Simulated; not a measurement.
`FC(F)(F)Br` → `FBr` + `F[C]F` at 600 K and 1 bar (difluorocarbene loss).

Gas-phase electronic energies from the program, PBE0-D4/def2-TZVP geometries. CCSD(T)/CBS adds triple-zeta CCSD(T) − MP2 to the extrapolated MP2 energy (def2 sets, frozen cores). This one scheme is used for every species. For Br outer-core shells are correlated without core-valence functions, which leaves a few kJ/mol of doubt a bond. Scalar relativity is left out up to krypton.

| species | CCSD(T)/CBS energy (Eh) | H − E (kJ/mol) | S (J/(mol·K)) |
| --- | --- | --- | --- |
| `FC(F)(F)Br` | -2910.73494 | 77.4 | 353.6 |
| `FBr` | -2673.03720 | 23.6 | 252.6 |
| `F[C]F` | -237.54028 | 42.2 | 271.0 |

H − E and S are ideal-gas, rigid-rotor, harmonic terms from PBE0-D4/def2-TZVP. 1 Eh = 2625.50 kJ/mol, R = 8.31446 J/(mol·K).

Task: By hand: ΔE, ΔH, ΔS and ΔG.

Result: ΔE = (-2673.03720) + (-237.54028) − (-2910.73494) = 0.15746 Eh = 413.4 kJ/mol. Δ(H − E) = 23.6 + 42.2 − 77.4 = -11.6, so ΔH = 401.8 kJ/mol. ΔS = 252.6 + 271.0 − 353.6 = 170.0 J/(mol·K). ΔG = 401.8 − 600 × (170.0)/1000 = 299.8 kJ/mol.

Task: By hand: the equilibrium constant, and the temperature at which ΔG would vanish if ΔH and ΔS stayed fixed.

Result: log₁₀ K = −ΔG/(RT ln 10) = -26.1. ΔG = 0 at ΔH/ΔS = 2364 K.

The number of gas molecules changes by +1, which sets the sign of ΔS. A doubt of 5 kJ/mol in ΔE shifts log₁₀ K by 0.4 here. These are equilibria of isolated gas molecules and say nothing of rates. Largest T1 diagnostic: 0.017 (customary marks: 0.02 for closed shells, 0.045 for open ones).

Wall times of runs on species here (2 to 5 atoms): PBE0-D4/def2-TZVP relaxation (3 runs), 2.9 to 11 s each; PBE0-D4/def2-TZVP vibrational analysis (3 runs), 4.8 to 26 s each. They ran on 2 to 4 threads of AMD EPYC 7R13 or Arm Neoverse V2. The hosts were shared, and the program was a development build.
